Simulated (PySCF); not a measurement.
In(H)(F)2(SH2) (F2H3InS), SMILES S.[F][InH][F] (of its parts, which are bonded in the computed structure), neutral, multiplicity 1.

Geometry optimised at PBE0-D3(BJ)/def2-SVP. The def2 effective core potentials stand for the cores of In; spin–orbit coupling is left out.

These are M06-2X/def2-TZVP run with PySCF values and carry that method's errors.

Isolated molecule, no solvent.

Computed frontier levels, gap, dipole moment and polarisability:
The highest occupied level comes out as -10.26 eV and the lowest empty level is -0.34 eV. The orbital gap comes out as 9.92 eV and the dipole moment is 3.03 D. The quadrupole, principal values (traceless, Buckingham form, about the centre of nuclear charge) comes out as -8.12, -2.58, 10.71 D·Å and the mean static polarisability is 52.0 bohr³ (7.70 Å³). The polarisability, principal values is 46.5, 46.6, 62.8 bohr³.
